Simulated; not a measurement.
Input:

Input:
```yaml
crystal:
  periodic: [false, false, false]
  atoms:
    - {symbol: Au, position_ang: [-0.00000000, -0.00000000, -0.13274140]}
    - {symbol: C, position_ang: [0.00000000, 0.00000000, 1.74776176]}
basis:
  gaussian:
    orbitals: def2-TZVP
hamiltonian:
  xc: {name: HF}
magnetization: {spin_polarized: true, initial_magnetization: 1}
relax: {f_tol: 0.003, max_steps: 100}
```

**Question.** Which total energy does the run end on?

**Answer.** -172.49808 Eh (HF/def2-TZVP). The basis has 71 functions.

The spin state was set by rule; other spins were not relaxed.

The determinant is spin-contaminated: <S^2> is 1.32 against 0.75 for a pure state.
